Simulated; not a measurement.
Values are calculated unless marked as measured or tabulated.
Species: Ca+. Configuration: [Ar] 4s0.5 4f0.5 (fractional occupations, a model configuration). Code: a radial shooting solver on a logarithmic mesh with Libxc functionals. Model: Dirac Kohn-Sham, PBE, spin-unpolarised, spherical densities, finite nucleus; open shells fill j = l - 1/2 first; Fermi nuclear charge, rms radius 3.4776 fm.

Normalised radial functions P(r) = r R(r) (large component), r in bohr:

r          3p1/2   4f7/2
0.01134   0.0108  0.0000
0.0132    0.0142  0.0000
0.01524   0.0184  0.0000
0.01775   0.0241  0.0000
0.02066   0.0315  0.0000
0.02405   0.0409  0.0000
0.02778   0.0523  0.0000
0.03234   0.0674  0.0000
0.03765   0.0863  0.0000
0.04383   0.1096  0.0000
0.05102   0.1379  0.0000
0.05892   0.1697  0.0000
0.0686    0.2087  0.0000
0.07986   0.2528  0.0000
0.09297   0.3010  0.0000
0.1074    0.3483  0.0000
0.125     0.3969  0.0000
0.1455    0.4393  0.0000
0.1694    0.4692  0.0000
0.1972    0.4787  0.0000
0.2278    0.4615  0.0001
0.2651    0.4083  0.0001
0.3087    0.3136  0.0002
0.3593    0.1755  0.0003
0.415     0.0082  0.0004
0.4831   -0.1969  0.0007
0.5624   -0.4144  0.0010
0.6547   -0.6221  0.0016
0.7622   -0.7966  0.0024
0.8803   -0.9094  0.0035
1.025    -0.9575  0.0052
1.193    -0.9285  0.0076
1.389    -0.8321  0.0111
1.604    -0.6975  0.0159
1.867    -0.5350  0.0230
2.174    -0.3768  0.0333
2.531    -0.2420  0.0476
2.946    -0.1401  0.0674
3.402    -0.0749  0.0919
3.961    -0.0339  0.1247
4.611    -0.0131  0.1643
5.368    -0.0042  0.2089
6.2      -0.0012  0.2534
7.217    -0.0002  0.3032
8.402    0.0000  0.3413
9.782    0.0000  0.3547
11.39    0.0000  0.3274
13.15    0.0000  0.2633
15.31    0.0000  0.1819
17.82    0.0000  0.1070
20.75    0.0000  0.0519
23.96    0.0000  0.0214
27.9     0.0000  0.0067
32.48    0.0000  0.0016

3p1/2: eigenvalue -37.615 eV, 1 radial node at r = 0.418 bohr, <r> = 1.26 bohr, 90 % of the charge inside 1.94 bohr. 4f7/2 (empty): eigenvalue -2.043 eV, 0 radial nodes, <r> = 10.3 bohr, 90 % of the charge inside 14.6 bohr.

The calculation behind this took 0.13 s of wall time on one thread of Arm Neoverse N1. The host was shared, so the time is rough.
